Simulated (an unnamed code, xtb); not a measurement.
Ligand exchange: C3H9MgN + C2H6O → C3H8MgO + C2H7N

Gas-phase species: C3H9MgN `C[CH](C)[Mg][NH2]`, singlet; C2H6O (ethanol) `CCO`, singlet; C3H8MgO `C[CH](C)[Mg][OH]`, singlet; C2H7N (ethanamine) `CCN`, singlet. The partners trade NH2 for OH: Mg–NH2 and C–OH bonds give way to Mg–OH and C–NH2.

Shapes, held fixed at every level: PBE0-D4/def2-TZVP. Flexible molecules stand in one conformer, not always the lowest. Programs: unnamed code, xtb 6.7.1. Electronic energies: no zero-point or thermal term.

(1) Estimate ΔE of this reaction.

## Answers

(1) The highest level, CCSD(T)/def2-TZVPP, gives ΔE = -74.0 kJ/mol; the levels span -137.8 to -74.0. GFN2-xTB strays far from the other rows. The column of differences is taken from that level and isn't an error. No measured value is set beside it here. Outer-core shells of Mg are correlated, in sets that cover them unevenly. Sets without diffuse functions underbind ionic bonds of s-block metals.

```
                level                   kind  ΔE (kJ/mol)  less CCSD(T)/def2-TZVPP
             GFN2-xTB         semi-empirical       -137.8                    -63.8
r2SCAN0-D4/def2-TZVPP          global hybrid        -76.4                     -2.4
    B2PLYP/def2-TZVPP          double hybrid        -76.2                     -2.2
         MP2/def2-SVP    perturbation theory        -88.3                    -14.3
     CCSD(T)/def2-SVP  coupled cluster or CI        -83.8                     -9.8
        CCSD/def2-SVP  coupled cluster or CI        -84.7                    -10.7
      CCSD/def2-TZVPP  coupled cluster or CI        -75.1                     -1.1
   CCSD(T)/def2-TZVPP  coupled cluster or CI        -74.0                      0.0
```

Time and hardware: 34 timed runs behind this, on 1 to 4 threads of various AMD EPYC, Arm Neoverse and Intel Xeon processors (where recorded). For example: CCSD(T)/def2-TZVPP single point in the unnamed code (4 runs, 9 to 14 atoms), 19 s to 4 min each on 2 to 4 threads. Each time covers all that its run computed. Some hosts were shared, and the unnamed code was a development build.
